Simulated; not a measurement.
Reactions of BH₆NSeSi, SMILES `NB[SiH2][SeH]`.

Calculated with an electronic-structure code (gas phase, PBE0-D4/def2-TZVP geometries, no zero-point term in ΔE). CBS: MP2 limit from def2 TZ/QZ plus the TZ coupled-cluster correction, frozen cores. This one scheme is used for every species. Functionals use def2-TZVPP. B3LYP here is the variant with VWN-RPA as its local correlation; programs differ in this. For Ga, Se outer-core shells are correlated without core-valence functions, which leaves a few kJ/mol of doubt a bond. Scalar relativity is left out up to krypton. One conformer a species, not always the lowest.

```tsv
reaction	CCSD(T)/CBS(def2) (kcal/mol)
`NB[SiH2][SeH]` → `NB[Se][SiH3]`	?
`NB[SiH2][SeH]` + `OC[SiH2]F` → `NBOC[SiH2]F` + `[SiH3][SeH]`	-30.8
`NB[SiH2][SeH]` + H₂ → `BN` + `[SiH3][SeH]`	?
`NB[SiH2][SeH]` + CH₄ → `C[SiH2]BN` + H₂Se	18.5
`NB[SiH2][SeH]` + `N=CO` → `BN` + `N=C(O)[SiH2][SeH]`	2.8
`NB[SiH2][SeH]` + `C[O][GaH][CH3]` → `C[O][GaH][SeH]` + `C[SiH2]BN`	-10.2
`NB[SiH2][SeH]` + `[NH2][Zn][OH]` → `[OH][Zn][SeH]` + `NB[SiH2]N`	-16.2
`NB[SiH2][SeH]` + SiH₄ → `NB[SiH2][SiH3]` + H₂Se	?
`NB[SiH2][SeH]` + `C[SiH2]C=N` → `N=C[SiH2][SeH]` + `C[SiH2]BN`	1.3
`NB[SiH2][SeH]` + CH₃NH₂ → `CNBN` + `[SiH3][SeH]`	-25.3
```

Q: Fill in the missing values. (Estimate.)

A: The calculation gave: `NB[SiH2][SeH]` → `NB[Se][SiH3]`: -17.4 kcal/mol; `NB[SiH2][SeH]` + H₂ → `BN` + `[SiH3][SeH]`: -7.4 kcal/mol; `NB[SiH2][SeH]` + SiH₄ → `NB[SiH2][SiH3]` + H₂Se: +14.0 kcal/mol.

Largest T1 diagnostic: 0.017, for `[NH2][Zn][OH]`.

Wall-clock times of runs on species here (2 to 13 atoms): PBE0-D4/def2-TZVPP single point (23 runs), 0.05 to 7 s each on 2 to 4 threads, plus one NVIDIA H100 GPU for one of the runs; CCSD(T)/def2-TZVPP single point (21 runs), 0.1 s to 10 min each on 2 to 4 threads, plus one NVIDIA H100 GPU for one of the runs. They ran on various AMD EPYC, Arm Neoverse and Intel Xeon processors (where recorded). Some hosts and some GPUs were shared, and the program was a development build.
